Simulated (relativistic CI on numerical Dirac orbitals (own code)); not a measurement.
Method of calculation: Dirac-Coulomb-Breit CI, KLI orbitals optimised for each configuration, model QED (radiative potential, 1s self-energy scaled to tabulated hydrogen-like ionisation energies), unscaled Slater integrals (own radial code, finite nucleus).

The strongest absorption lines from the ground level of an ion, among the configurations computed and to levels below about 29700 eV (vacuum wavelength in Å, gf): 0.4404 (0.22), 0.5379 (0.15), 0.5475 (0.65), 0.5507 (0.66), 0.5783 (0.29), 0.7201 (2.2), 0.7366 (0.16), 0.8396 (0.23).

Question: Which ion is it?
A. Es87+
B. Es89+
C. Sg96+
D. At75+

Answer: B. Es89+ has 10 electrons and the ground level 2s2 2p6 1S_0; the strongest line goes to 2s2 2p5 3d 1P°_1. The pattern of lines fixes the number of electrons, and along that sequence the line energies rise steadily with the charge (about as its square where n changes within one kind of shell, about linearly where n is kept but much faster in heavy ions where fine structure, which grows about as Z⁴, sets the gap, and irregularly where shells cross), which fixes Z. Configurations outside the model, such as inner-shell arrays, can give stronger lines. At this charge energies of transitions that change n are usually good to better than 1 %, and those within a shell (Δn = 0) to a few per cent.

LS names give the leading component of a level, which can be under half, so a name can repeat, a term be missing and a line seem to break the LS rules.

The run behind this took 0.57 s of wall time on one thread (processor not recorded).
